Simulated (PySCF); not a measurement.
Isomers of CH6Si3. Isolated molecules, 0 K electronic values unless said otherwise. One relaxed conformer stands for each flexible species; it need not be the lowest. Strings in code marks are SMILES.

Computed with PBE0-D3(BJ)/def2-TZVP run with PySCF. Excitations are Tamm–Dancoff values on a coarser integration grid. The basis has no diffuse functions, so Rydberg states are missing or too high.

```
species                                          S1 excitation (TDA) (eV)  T1 excitation (TDA) (eV)  S1 oscillator strength
-----------------------------------------------  ------------------------  ------------------------  ----------------------
`[SiH2]1[SiH]=[SiH]C1`                                               4.09                      2.00                   0.193
`[SiH2]1[SiH2][SiH]=C1`                                              4.50                      2.61                   0.001
`[SiH](=C=[SiH2])[SiH3]`                                             3.22                      2.34                     [?]
`[Si]1([SiH2][SiH2]1)=C`                                             3.35                      1.89                   0.000
`[SiH]1[SiH](C)[SiH]=1`                                               [?]                      2.09                     [?]
`[SiH]1[SiH2][Si]=1C`                                                3.95                      2.24                     [?]
`[SiH2]=C1[SiH2][SiH2]1`                                              [?]                      2.48                     [?]
`[SiH2]=C[SiH]=[SiH2]` (Si–C–Si–Si torsion 48°)                      2.77                      1.34                   0.161
```

Task: What belongs in the gaps?

Result: 
- `[SiH](=C=[SiH2])[SiH3]`, S1 oscillator strength: 0.000
- `[SiH]1[SiH](C)[SiH]=1`, S1 excitation (TDA) (eV): 3.81
- `[SiH]1[SiH](C)[SiH]=1`, S1 oscillator strength: 0.060
- `[SiH]1[SiH2][Si]=1C`, S1 oscillator strength: 0.068
- `[SiH2]=C1[SiH2][SiH2]1`, S1 excitation (TDA) (eV): 3.33
- `[SiH2]=C1[SiH2][SiH2]1`, S1 oscillator strength: 0.003
